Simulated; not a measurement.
Cost and result up the ladder for cis-Ru(SiMe3)2(CO)4 (C10H18O4RuSi2) (35 atoms). Total charge 0; singlet. Geometry: PBE-D4/def2-SVP.

```xyz
35

C     0.080    1.899   -2.288
C    -2.422    2.575   -0.650
C     0.273    2.421    0.740
C    -1.619   -2.794    0.245
C     1.377   -0.795    2.486
C     1.556   -3.196    0.596
C     2.494   -0.471   -0.367
C    -3.037   -0.578   -0.958
C    -0.344   -1.222   -1.846
C    -1.600   -0.189    1.546
O    -1.836   -3.898    0.520
O    -4.077   -0.382   -1.427
O     0.252   -1.385   -2.829
O    -1.768    0.289    2.590
Ru   -1.297   -0.941   -0.199
Si   -0.782    1.612   -0.620
Si    1.161   -1.338    0.678
H     0.238    2.990   -2.426
H    -0.538    1.536   -3.133
H     1.067    1.400   -2.349
H    -3.077    2.263   -1.488
H    -2.988    2.444    0.294
H    -2.210    3.659   -0.771
H    -0.228    2.379    1.727
H     1.277    1.965    0.844
H     0.416    3.492    0.479
H     2.419   -1.014    2.800
H     0.694   -1.351    3.160
H     1.195    0.287    2.632
H     0.906   -3.793    1.267
H     1.442   -3.594   -0.433
H     2.609   -3.363    0.909
H     2.504   -0.847   -1.409
H     2.374    0.629   -0.401
H     3.487   -0.689    0.081
```

The program on 2 threads of AMD EPYC 7R13 on a shared host and a share (18 GiB) of an NVIDIA H100 80GB HBM3. Times are rough, and most runs start from the orbitals of an earlier one. PBE0-D4/def2-TZVP serves as the yardstick here, not as an exact answer. Differences are given only for rows in sets of like size (and for xTB, whose basis is part of the method), since another set adds its own error. Binding counts from free atoms at the same level (C triplet, O triplet, Ru quintet, Si triplet, H doublet; other spins of the atoms weren't run), without zero-point energy or a counterpoise term.

In the def2 sets Ru takes a core potential; there is no spin–orbit coupling. Correlated methods freeze 24 core orbitals; core or outer-core shells of Ru are correlated, in sets that lack core-valence functions. The rows differ in basis, and correlated rows in double-zeta sets carry the largest basis error. Single mean-field runs in def2-TZVP are fitted with def2-universal-jkfit. No other spin state of charge 0 was run.

Correlated methods converge slowly with the basis, most of all in double-zeta sets.

```
                         level  functions  wall time  binding energy per atom (eV)  difference from PBE0-D4/def2-TZVP (eV)                         remarks
               PBE-D4/def2-SVP        353      3.4 s                          4.65                                       –                               –
              PBE0-D4/def2-SVP        353      4.1 s                          4.51                                       –                               –
                  MP2/def2-SVP        353      4.7 s                          4.42                                       –  test for broken spin undecided
PBE-D4/def2-TZVP (with forces)        656      5.5 s                          4.61                                    0.14                               –
           r2SCAN-D4/def2-TZVP        656      5.5 s                          4.50                                    0.02                               –
             PBE0-D4/def2-TZVP        656        6 s                          4.48                                    0.00                               –
          r2SCANh-D4/def2-TZVP        656        6 s                          4.45                                   -0.02                               –
```
